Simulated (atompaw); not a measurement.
**Cutoff test, chromium, PAW (atompaw)**

chromium (Cr), PAW, made with atompaw 4.2.0.5 (LDA (PW92), scalar-relativistic). Core [Ne], reference 3s2 3p6 3d4 4s2 4p0. Waves: 3s (bound); 4s (bound); 3p (bound); 4p (bound, empty); 3d (bound); 3d channel at 0.9 Ry. Local part: bessel scheme, radius 1.95 bohr. Core correction: smooth core density matched at 1.85 bohr. Augmentation charge: sinc compensation charge, radius 1.50 bohr; PAW radius 2.05 bohr; waves and projectors: bloechl.

The pseudo-atom Hamiltonian at the reference potential is diagonalised in spherical Bessel functions j_l(qr) that vanish at 20 bohr, with q² up to the cutoff. All-electron valence levels (Ry): 3s -5.6980, 4s -0.3728, 3p -3.6143, 4p -0.1105, 3d -0.4574.

**Question.** How do the lowest levels (Ry) of each channel move with the cutoff, and are there ghosts?

**Answer.**

```tsv
cutoff (Ry)	s #1	s #2	s #3	p #1	p #2	d #1	d #2	f #1	Σ f·Δε (mRy)
8	-5.1805	-0.2988	0.0136	-2.7626	-0.0523	0.0088	0.0767	0.1099	8158.5
10	-5.3757	-0.3232	0.0107	-3.0397	-0.0624	-0.0678	0.0660	0.1099	5750.5
15	-5.5926	-0.3555	0.0072	-3.4155	-0.0826	-0.2551	0.0604	0.1099	2247.7
18	-5.6597	-0.3667	0.0060	-3.4903	-0.0895	-0.3514	0.0591	0.1099	1257.0
25	-5.6899	-0.3717	0.0055	-3.5838	-0.1030	-0.4191	0.0583	0.1099	354.8
30	-5.6958	-0.3726	0.0054	-3.6033	-0.1074	-0.4416	0.0580	0.1099	133.9
35	-5.6974	-0.3728	0.0054	-3.6108	-0.1094	-0.4516	0.0579	0.1099	45.6
45	-5.6980	-0.3728	0.0053	-3.6139	-0.1103	-0.4565	0.0578	0.1099	6.3
50	-5.6980	-0.3728	0.0053	-3.6142	-0.1104	-0.4571	0.0578	0.1099	2.2
60	-5.6980	-0.3728	0.0053	-3.6143	-0.1104	-0.4573	0.0578	0.1099	0.4
70	-5.6980	-0.3728	0.0053	-3.6143	-0.1104	-0.4574	0.0578	0.1099	0.1
400	-5.6980	-0.3728	0.0053	-3.6143	-0.1104	-0.4574	0.0578	0.1099	0.0
```

Result: no extra level below or beside the all-electron valence levels (s, p, d, f tested); 10 mRy is reached at 45 Ry and 1 mRy at 55 Ry.

Run time: the atompaw run behind this needed 5 s on one thread (processor not recorded).
